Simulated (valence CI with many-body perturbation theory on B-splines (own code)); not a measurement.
**No⁶⁹⁺: what the settings do**

Calculated by relativistic CI+MBPT: five valence electrons over a frozen Dirac-Fock core [Ar] 3d10, radial functions for each j: 6 s, 6 p, 5 d, 3 f, 1 g, with the one-electron correlation potential Σ1, the two-electron term Σ2, the three-electron term Σ3, Breit, model QED; selected CI, second order for the rest (own B-spline code, finite nucleus).

The last digits are not significant, and no measured levels were compared; by estimate large intervals hold to a few tenths of a per cent, small ones and those within an open d or f shell to about a per cent. Among the levels kept, up to 430 cm⁻¹ of a level comes from second order outside the variational space, and about a tenth of that is noise between levels of different J, which matters for small intervals.

The reference run has the lowest level (4s^2 4p1/2^2 4p3/2) J=3/2 and an ionisation energy of 5112.93 eV. Its largest variational space holds 10000 state functions.

Levels are named by their leading jj configuration (3d3/2^4 stands for four electrons in 3d with j = 3/2), which in mixed levels can hold well under half, so a name can repeat and another be missing. Letters in brackets count levels of one name in rising energy.

Changed runs:
A. Breit term on → off; QED terms on → off
B. shift of the energy in Σ1 (hartree) 0 → -91.267
C. averaging of valence orbitals over low configurations on → off
D. start configuration 4s2 4p3 → 4s2 4p4 (bad on purpose)

Excitation energies of the reference run in cm⁻¹, and shifts in cm⁻¹:

```csv
Level,Reference,A,B,C
(4s^2 4p1/2^2 4d3/2) J=3/2,2086520,+13212,+571,+51
(4s^2 4p1/2^2 4d5/2) J=5/2,3045650,+26018,+47,+60
(4s^2 4p1/2 4p3/2^2) J=3/2,4354070,+46454,-938,+0.9
(4s^2 4p1/2 4p3/2^2) J=5/2,4418100,+48003,-936,+1.2
(4s^2 4p1/2 4p3/2^2) J=1/2,4507870,+45819,-942,-8.4
(4s^2 4p1/2^2 4f5/2) J=5/2,5303240,+34771,+201,+35
(4s^2 4p1/2^2 4f7/2) J=7/2,5602510,+43367,+14,+75
(4s 4p1/2^2 4p3/2^2) J=5/2,5818370,+51002,-443,+5.8
(4s 4p1/2^2 4p3/2^2) J=1/2,6014390,+49283,-448,-3.0
(4s 4p1/2^2 4p3/2^2) J=3/2,6028550,+50593,-443,+6.1
(4s^2 4p1/2 4p3/2 4d3/2) J=5/2 [a],6424160,+61674,-366,+49
(4s^2 4p1/2 4p3/2 4d3/2) J=3/2 [a],6436890,+60681,-368,+47
Ionisation energy (eV),5112.93,+5.96,-0.59,+0.0016
```

Run D: It gave no result: the electrons of core and valence do not add up to the charge. The program said: "core and valence hold 34 electrons, the ion has 33".

Cost: 4 of the runs behind this took 57 to 58 s of wall time each, on one thread of Arm Neoverse N1. The hosts were shared with other jobs.
